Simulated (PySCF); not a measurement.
CAlF2NO, SMILES O=C=[N][Al]([F])[F]. Heavy atoms are numbered as in [Al:1]([F:2])([F:3])[N:4]=[C:5]=[O:6].

Coordinates come from a B3LYP-D3(BJ)/def2-SVP optimisation. One conformer was computed; it need not be the lowest.

Computed with M06-2X/def2-TZVP run with PySCF.

ESP charges are fitted to the potential on shells at 1.4 to 2.0 van der Waals radii. Atomic charges (e), one atom of each kind:

| atom | Mulliken | IAO | meta-Löwdin | ESP fit |
|---|---|---|---|---|
| Al1 | 0.83 | 1.59 | 1.44 | ___ |
| F2 | -0.34 | -0.58 | -0.54 | -0.49 |
| N4 | -0.22 | -0.66 | -0.55 | ___ |
| C5 | 0.26 | 0.59 | 0.54 | 0.72 |
| O6 | -0.20 | -0.37 | -0.35 | ___ |

### Question
Fill in the missing entries. (The exact figures need the calculation; the answer reports its results.)

### Answer

- Al1, ESP fit: 1.47
- N4, ESP fit: -0.84
- O6, ESP fit: -0.37
